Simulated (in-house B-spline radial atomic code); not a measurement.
RPA and G0W0 on wB97X: Rn IX (Rn8+)

Configuration [Xe] 4f14 5d10, mean-field start wB97X. Computed with a B-spline radial code for spherical atoms: all electrons, scalar-relativistic (spin-free one-electron X2C), finite nucleus, each spin shell either full or empty, empty states to l = 9 with an (l + 1/2)⁻⁴ tail; G0W0 by contour deformation at full frequency.

Without the two-electron picture change, the correlation of inner shells comes somewhat too large for so heavy an element.

Command:
```bash
python run_gw.py task.json out
```
Settings (radii: box in bohr, nucleus in fm):
```
Z                        86
electrons                78
configuration            [Xe] 4f14 5d10
hamiltonian              x2c
method                   wb97x
lmax                     9
rms_radius               5.6915
spin_polarised           False
box_radius               7.7
intervals                65
```

Run time, properties included: 5.4 s on 1 thread of Arm Neoverse V1, with other jobs on the host.

Energies (hartree):

```csv
term,value
mean-field total,-23549.08802
Hartree-Fock functional on these orbitals,-23541.46828
direct second order,-7.8208
second-order exchange,1.9461
SOSEX correction,1.8588
```

**Question.** What is the RPA correlation energy, and what remains with SOSEX?

**Answer.** RPA gives -7.0447 hartree (-2.46 eV per electron); RPA + SOSEX gives -5.1859, and the second-order doubles -5.8747 hartree (no singles). RPA lacks exchange-type terms and so overcorrelates at short range.

Quasi-particle levels (eV):

| level | occupied | mean field | Σx - vxc | Σc | QP weight | G0W0 |
| --- | --- | --- | --- | --- | --- | --- |
| 5d | yes | -151.76 | -5.15 | ? | ? | ? |
| 6s | no | -105.72 | 3.91 | -2.61 | 0.984 | -104.42 |

G0W0 = mean field + (Σx - vxc) + Σc, with Σc (partial-wave tail included) taken at the quasi-particle energy. Only the outer levels were computed. Levels of low weight are left out.

**Question.** Where does G0W0 put 5d?

**Answer.** At -157.50 eV, with Σc = -0.59 eV and a quasi-particle weight of 0.975. The tabulated removal energy is 154 ± 2.2 eV (NIST, tabulated theory); the calculation leaves out spin-orbit coupling, Breit and QED terms, and what these don't explain is the method's own error.
